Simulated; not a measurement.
Program: an electronic-structure code. Geometries: PBE0-D4/def2-TZVP. ΔE: electronic, gas phase. CBS: MP2 limit from def2 TZ/QZ plus the TZ coupled-cluster correction, frozen cores. This one scheme is used for every species. Functionals use def2-TZVPP. B3LYP here is the variant with VWN-RPA as its local correlation; programs differ in this. HSE06 is defined as in plane-wave codes. Each species was taken in one conformer, which may not be the lowest.

Consider the cleavage of the Si–Si bond: `CN[SiH2][SiH3]` + H–F → `CN[SiH2]F` + SiH₄.

```
             level  ΔE (kcal/mol)  difference from CCSD(T)/CBS
       LDA (SPW92)          -35.1                          3.7
            PBE-D4          -33.6                          5.2
         revPBE-D4          -32.8                          6.0
         r2SCAN-D4          -38.8                          0.0
            B97M-V          -39.3                         -0.5
           PBE0-D4          -34.9                          3.9
          B3LYP-D4          -39.4                         -0.6
        r2SCANh-D4          -38.8                          0.0
        r2SCAN0-D4          -38.9                         -0.1
          HSE06-D4          -34.8                          4.0
          BHLYP-D4          -41.6                         -2.8
      CAM-B3LYP-D4          -41.9                         -3.1
           ωB97X-V          -39.6                         -0.8
           ωB97M-V          -40.9                         -2.1
            B2PLYP          -41.8                         -3.0
          PBE-QIDH          -38.4                          0.4
               PBE          -35.0                          3.8
              BLYP          -41.1                         -2.3
            r2SCAN          -39.2                         -0.4
              PBE0          -36.2                          2.6
             B3LYP          -41.6                         -2.8
           r2SCANh          -39.3                         -0.5
             HSE06          -36.1                          2.7
             BHLYP          -43.8                         -5.0
         CAM-B3LYP          -43.3                         -4.5
           LC-ωPBE          -38.8                          0.0
RPA@PBE/def2-TZVPP          -39.5                         -0.7
       HF/def2-SVP          -44.2                         -5.4
      MP2/def2-SVP          -40.7                         -1.9
     CCSD/def2-SVP          -40.0                         -1.2
  CCSD(T)/def2-SVP          -39.4                         -0.6
    MP2/def2-TZVPP          -40.5                         -1.7
SCS-MP2/def2-TZVPP          -42.1                         -3.3
   CCSD/def2-TZVPP          -40.2                         -1.4
CCSD(T)/def2-TZVPP          -39.2                         -0.4
     HF/def2-QZVPP          -47.2                         -8.4
    MP2/def2-QZVPP          -40.5                         -1.7
      HF/CBS(def2)          -47.3                         -8.5
     MP2/CBS(def2)          -40.1                         -1.3
    CCSD/CBS(def2)          -39.8                         -1.0
       CCSD(T)/CBS          -38.8                            0
```

Question: What do rigid-rotor, harmonic-oscillator terms from PBE0-D4/def2-TZVP frequencies (298.15 K, 1 bar) make of the CCSD(T)/CBS value? (Estimate.)

Answer: the program gave: ΔZPE = +0.4 kcal/mol, ΔH = -39.3 kcal/mol, ΔS = -17 J/(mol·K), ΔG = -38.1 kcal/mol.

Largest T1 diagnostic among the species: 0.012.

The D4 term adds +2.2 kcal/mol with B3LYP and +1.3 kcal/mol with PBE0; it sums over pairs of atoms, weighted by their polarisabilities, and B3LYP, whose exchange is more repulsive, gets the larger term. In def2-TZVPP, CCSD(T) changes the Hartree–Fock value by +7.5 kcal/mol (the triples alone add +1.0 kcal/mol) and MP2 changes it by +6.2 kcal/mol. From PBE to PBE0 (25 % exact exchange), in def2-TZVPP and without D4, ΔE moves by −1.2 kcal/mol.

CCSD(T)/CBS has its own doubt, a few kJ/mol and more with outer-core shells, so smaller differences from it don't rank the levels.

Wall-clock times of runs on species here (2 to 13 atoms): PBE-D4/def2-TZVPP single point (4 runs), 0.2 to 3.2 s each on 2 to 4 threads; BHLYP-D4/def2-TZVPP single point (4 runs), 0.2 to 3.7 s each on 2 to 4 threads; r2SCAN-D4/def2-TZVPP single point (4 runs), 0.5 to 5.5 s each on 2 to 4 threads; wB97X-V/def2-TZVPP single point (4 runs), 0.4 to 13 s each on 2 to 4 threads; CCSD(T)/def2-QZVPP single point (2 runs), 0.75 to 12 s each on 2 threads; PBE0-D4/def2-TZVP vibrational analysis (4 runs), 1.2 s to 3.2 min each on 2 to 4 threads. The processor was AMD EPYC 7R13 (where recorded). Some hosts were shared with other jobs. The program was a development build.
